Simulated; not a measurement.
# Molecular dynamics of NaBe27

input.yaml

```yaml
accuracy: low
crystal:
  lattice:
    - [6.87, 0.0, 0.0]
    - [3.435, 5.949595, 0.0]
    - [0.0, 0.0, 15.58843]
  atoms:
    - { symbol: Be, position: [0.0, 0.0, 0.0641501] }
    - { symbol: Be, position: [0.3333333, 0.0, 0.0641501] }
    - { symbol: Be, position: [0.6666667, 0.0, 0.0641501] }
    - { symbol: Be, position: [0.0, 0.3333333, 0.0641501] }
    - { symbol: Be, position: [0.3333333, 0.3333333, 0.0641501] }
    - { symbol: Be, position: [0.6666667, 0.3333333, 0.0641501] }
    - { symbol: Be, position: [0.0, 0.6666667, 0.0641501] }
    - { symbol: Be, position: [0.3333333, 0.6666667, 0.0641501] }
    - { symbol: Be, position: [0.6666667, 0.6666667, 0.0641501] }
    - { symbol: Be, position: [-0.12128506, 0.21238376, 0.18183303] }
    - { symbol: Be, position: [0.24384446, 0.21199888, 0.18200738] }
    - { symbol: Be, position: [0.54759936, 0.23863545, 0.18005637] }
    - { symbol: Be, position: [-0.12088707, 0.57397675, 0.18107467] }
    - { symbol: Be, position: [0.21553116, 0.54727458, 0.18030828] }
    - { symbol: Be, position: [0.57150061, 0.54758914, 0.18076854] }
    - { symbol: Be, position: [-0.09623458, 0.881654, 0.17981597] }
    - { symbol: Be, position: [0.2136634, 0.90560654, 0.18128661] }
    - { symbol: Be, position: [0.54803157, 0.8802808, 0.18013376] }
    - { symbol: Be, position: [0.00091333, -0.00124849, 0.29827694] }
    - { symbol: Be, position: [0.33356391, -0.00129347, 0.29942721] }
    - { symbol: Be, position: [0.6639762, 0.00278131, 0.28772899] }
    - { symbol: Be, position: [0.00027003, 0.33299006, 0.29832036] }
    - { symbol: Be, position: [0.33273, 0.33554316, 0.29924048] }
    - { symbol: Be, position: [0.66570365, 0.3345825, 0.29927516] }
    - { symbol: Be, position: [0.00269684, 0.66492521, 0.29536347] }
    - { symbol: Be, position: [0.33337032, 0.66654949, 0.29896344] }
    - { symbol: Be, position: [0.66617172, 0.66593088, 0.29778698] }
    - { symbol: Na, position: [0.78135666, 0.87982142, 0.44855107] }
basis:
  ecutwfc: 420.0
kpoints:
  mp_grid: { grid: [2, 2, 1] }
hamiltonian:
  xc: pbe
scf:
  occupations: { method: fermi_dirac, width: 0.05 }
  lower_state_search: "off"
md:
  timestep: 1
  n_steps: 70
  ensemble: nvt_langevin
  temperature: 900.0
  initial_velocities: maxwell_boltzmann
  seed: 501064
  friction: 0.05
  constraints: [{ sites: [0, 1, 2, 3, 4, 5, 6, 7, 8] }]
```

Launched with:

```bash
$ dft run input.yaml --threads 1 --pin off --max-ram 3072MiB --backend cpu --events-out ev --progress --plain --runs-dir out
```

It starts from a relaxed structure.

Output, in part (one step line in 2):

```
md step     0: t =     0.00 fs  T =   900.0 K  F+E_penalty+E_count = -3982.59464759 eV  E_kin = 2.210346 eV  (11 SCF iters)
md step     2: t =     2.00 fs  T =   763.4 K  F+E_penalty+E_count = -3982.54012835 eV  E_kin = 1.874781 eV  (8 SCF iters)
md step     4: t =     4.00 fs  T =   623.0 K  F+E_penalty+E_count = -3982.39669979 eV  E_kin = 1.530075 eV  (8 SCF iters)
md step     6: t =     6.00 fs  T =   695.9 K  F+E_penalty+E_count = -3982.19620752 eV  E_kin = 1.709187 eV  (7 SCF iters)
md step     8: t =     8.00 fs  T =   586.6 K  F+E_penalty+E_count = -3981.97489138 eV  E_kin = 1.440659 eV  (6 SCF iters)
md step    10: t =    10.00 fs  T =   540.3 K  F+E_penalty+E_count = -3981.79436859 eV  E_kin = 1.326932 eV  (8 SCF iters)
md step    12: t =    12.00 fs  T =   526.8 K  F+E_penalty+E_count = -3981.62597077 eV  E_kin = 1.293797 eV  (6 SCF iters)
md step    14: t =    14.00 fs  T =   599.9 K  F+E_penalty+E_count = -3981.45395802 eV  E_kin = 1.473425 eV  (6 SCF iters)
md step    16: t =    16.00 fs  T =   689.7 K  F+E_penalty+E_count = -3981.30361354 eV  E_kin = 1.693904 eV  (6 SCF iters)
md step    18: t =    18.00 fs  T =   700.7 K  F+E_penalty+E_count = -3981.16201819 eV  E_kin = 1.720789 eV  (6 SCF iters)
md step    20: t =    20.00 fs  T =   631.0 K  F+E_penalty+E_count = -3981.01916707 eV  E_kin = 1.549782 eV  (7 SCF iters)
md step    22: t =    22.00 fs  T =   539.0 K  F+E_penalty+E_count = -3980.88971423 eV  E_kin = 1.323652 eV  (6 SCF iters)
md step    24: t =    24.00 fs  T =   582.3 K  F+E_penalty+E_count = -3980.84889667 eV  E_kin = 1.430028 eV  (6 SCF iters)
md step    26: t =    26.00 fs  T =   756.8 K  F+E_penalty+E_count = -3980.91949808 eV  E_kin = 1.858559 eV  (6 SCF iters)
md step    28: t =    28.00 fs  T =   754.2 K  F+E_penalty+E_count = -3981.03747236 eV  E_kin = 1.852391 eV  (6 SCF iters)
md step    30: t =    30.00 fs  T =   778.7 K  F+E_penalty+E_count = -3981.09223184 eV  E_kin = 1.912537 eV  (7 SCF iters)
md step    32: t =    32.00 fs  T =   600.9 K  F+E_penalty+E_count = -3981.10840880 eV  E_kin = 1.475884 eV  (6 SCF iters)
md step    34: t =    34.00 fs  T =   705.2 K  F+E_penalty+E_count = -3981.11026108 eV  E_kin = 1.732031 eV  (6 SCF iters)
md step    36: t =    36.00 fs  T =   773.2 K  F+E_penalty+E_count = -3981.03747448 eV  E_kin = 1.898834 eV  (6 SCF iters)
md step    38: t =    38.00 fs  T =   727.7 K  F+E_penalty+E_count = -3980.95056140 eV  E_kin = 1.787201 eV  (6 SCF iters)
md step    40: t =    40.00 fs  T =   898.5 K  F+E_penalty+E_count = -3980.83384862 eV  E_kin = 2.206600 eV  (7 SCF iters)
md step    42: t =    42.00 fs  T =   895.8 K  F+E_penalty+E_count = -3980.68919776 eV  E_kin = 2.199964 eV  (6 SCF iters)
md step    44: t =    44.00 fs  T =   693.3 K  F+E_penalty+E_count = -3980.57303627 eV  E_kin = 1.702638 eV  (6 SCF iters)
md step    46: t =    46.00 fs  T =   729.2 K  F+E_penalty+E_count = -3980.50025862 eV  E_kin = 1.790781 eV  (5 SCF iters)
md step    48: t =    48.00 fs  T =   881.4 K  F+E_penalty+E_count = -3980.44558447 eV  E_kin = 2.164702 eV  (6 SCF iters)
md step    50: t =    50.00 fs  T =   823.5 K  F+E_penalty+E_count = -3980.44830604 eV  E_kin = 2.022365 eV  (7 SCF iters)
md step    52: t =    52.00 fs  T =   785.9 K  F+E_penalty+E_count = -3980.52605538 eV  E_kin = 1.930102 eV  (6 SCF iters)
md step    54: t =    54.00 fs  T =   843.1 K  F+E_penalty+E_count = -3980.63440389 eV  E_kin = 2.070673 eV  (6 SCF iters)
md step    56: t =    56.00 fs  T =   871.7 K  F+E_penalty+E_count = -3980.75749562 eV  E_kin = 2.140753 eV  (6 SCF iters)
md step    58: t =    58.00 fs  T =   960.6 K  F+E_penalty+E_count = -3980.87989945 eV  E_kin = 2.359163 eV  (6 SCF iters)
md step    60: t =    60.00 fs  T =  1153.1 K  F+E_penalty+E_count = -3980.96090525 eV  E_kin = 2.832016 eV  (8 SCF iters)
md step    62: t =    62.00 fs  T =  1048.0 K  F+E_penalty+E_count = -3981.03619626 eV  E_kin = 2.573845 eV  (6 SCF iters)
md step    64: t =    64.00 fs  T =   961.7 K  F+E_penalty+E_count = -3981.05195341 eV  E_kin = 2.361846 eV  (6 SCF iters)
md step    66: t =    66.00 fs  T =   752.3 K  F+E_penalty+E_count = -3981.02222020 eV  E_kin = 1.847645 eV  (6 SCF iters)
md step    68: t =    68.00 fs  T =   833.7 K  F+E_penalty+E_count = -3980.98462247 eV  E_kin = 2.047582 eV  (6 SCF iters)
md step    70: t =    70.00 fs  T =   868.1 K  F+E_penalty+E_count = -3980.98158102 eV  E_kin = 2.132111 eV  (8 SCF iters)
```

All steps were run. A run of 0.07 ps of so small a system gives no equilibrium averages. Limits of this set-up: coarse k mesh, thin slab, slab without dipole correction, low accuracy level.

Mean squared displacements from the first frame to the last: Be 0.03 Å², Na 0.37 Å².

Last frame:

```xyz
28
Lattice="6.8700 0.0000 0.0000 3.4350 5.9496 0.0000 0.0000 0.0000 15.5884" Properties=species:S:1:pos:R:3
Be 0.000 0.000 1.000
Be 2.290 0.000 1.000
Be 4.580 0.000 1.000
Be 1.145 1.983 1.000
Be 3.435 1.983 1.000
Be 5.725 1.983 1.000
Be 2.290 3.966 1.000
Be 4.580 3.966 1.000
Be 6.870 3.966 1.000
Be -0.065 1.320 2.731
Be 2.157 1.169 3.050
Be 4.589 1.157 2.967
Be 1.253 3.268 2.894
Be 3.401 3.163 2.919
Be 5.587 3.086 2.890
Be 2.361 5.213 2.844
Be 4.707 5.253 2.772
Be 6.964 5.398 3.112
Be -0.089 -0.061 4.708
Be 2.233 -0.034 4.809
Be 4.513 -0.109 4.672
Be 1.284 1.954 4.671
Be 3.339 1.990 4.693
Be 5.722 1.793 4.832
Be 2.291 3.901 4.782
Be 4.599 3.979 4.781
Be 6.797 3.863 4.785
Na 8.272 5.223 7.589
```

Run time: 7.4 min on 1 thread of Arm Neoverse V2 (shared host), peak memory 0.82 GiB.
